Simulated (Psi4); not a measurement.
Input for Psi4:
```
memory 2 GB

molecule {
0 2
  P    -0.00000000   -0.00000000   -0.50615669
  O     0.00000000    0.00000000    0.94904379
}

set basis 6-31g**
set reference uhf

energy('scf')
print_variables()
```

**Question.** What does this run give for the total energy, number of basis functions, dipole moment?

**Answer.** 
```yaml
total_energy: -415.5480 Eh
number_of_basis_functions: 34
dipole_moment: 2.59 D
```

These values belong to the state on which the SCF converged, which isn't shown to be the lowest.
